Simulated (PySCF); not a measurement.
Input for PySCF:
```python
from pyscf import gto, scf, mp

mol = gto.Mole()
mol.atom = '''
    C    -1.207377    0.056794   -0.230993
    C     0.081500    0.013767    0.430609
    C     1.302481   -0.083351   -0.145216
    H    -1.908442   -0.686376    0.179113
    H    -1.709981    0.994704    0.056104
    H    -1.146675   -0.073392   -1.309582
    H     0.044181    0.067426    1.523030
    H     1.501393    0.265641   -1.154352
    H     2.159903   -0.491264    0.379285
'''
mol.basis = 'sto-3g'
mol.charge = 1
mol.spin = 1
mol.verbose = 4
mol.build()

mf = scf.UHF(mol)
mf.kernel()

pt = mp.MP2(mf)
pt.kernel()
print('E(MP2) = %.10f' % pt.e_tot)
```

Problem. Estimate the SCF-reference <S^2> that PySCF with MP2/STO-3G returns for this input.

Solution. 0.758

Problem. Estimate the MP2 correlation energy that MP2/STO-3G returns for this input.

Solution. -0.1408 Eh

Problem. Give the SCF-reference Mulliken (on the basis functions themselves) charges in atom order at the level MP2/STO-3G.

Solution. C1 -0.21, C2 0.16, C3 0.03, H4 0.16, H5 0.16, H6 0.13, H7 0.19, H8 0.19, H9 0.19

These values belong to the state on which the SCF converged, which isn't shown to be the lowest.
